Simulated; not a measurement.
Reaction (substitution at a C–O bond): `CCO[Si](C)(F)Cl` + `BNC` → `BN(C)CC` + `C[Si](O)(F)Cl`

Computed with an electronic-structure code on PBE0-D4/def2-TZVP structures; ΔE is electronic, products minus reactants. CBS: MP2 limit from def2 TZ/QZ plus the TZ coupled-cluster correction, frozen cores. Functionals use def2-TZVPP. B3LYP here is the variant with VWN-RPA as its local correlation; programs differ in this. Each species was taken in one conformer, which may not be the lowest.

| species | B3LYP energy (Eh) |
| --- | --- |
| `CCO[Si](C)(F)Cl` | -1044.27526 |
| `BNC` | -121.40312 |
| `BN(C)CC` | -200.05198 |
| `C[Si](O)(F)Cl` | -965.63025 |

Q: Work out ΔE.

A: ΔE = (-200.05198) + (-965.63025) − (-1044.27526) − (-121.40312) = -0.00385 Eh = -2.4 kcal/mol. CCSD(T)/CBS gives -5.0 kcal/mol.

Largest T1 diagnostic among the species: 0.012.

In def2-TZVPP, CCSD(T) changes the Hartree–Fock value by −4.4 kcal/mol (the triples alone add −0.5 kcal/mol) and MP2 changes it by −5.5 kcal/mol.

Wall times of runs on species here: PBE0-D4/def2-TZVP vibrational analysis (3 runs), 28 s to 17 min each. They ran on 4 threads of Arm Neoverse V2 or Intel Xeon at 2.5 GHz (where recorded). Some shared hosts; development build.
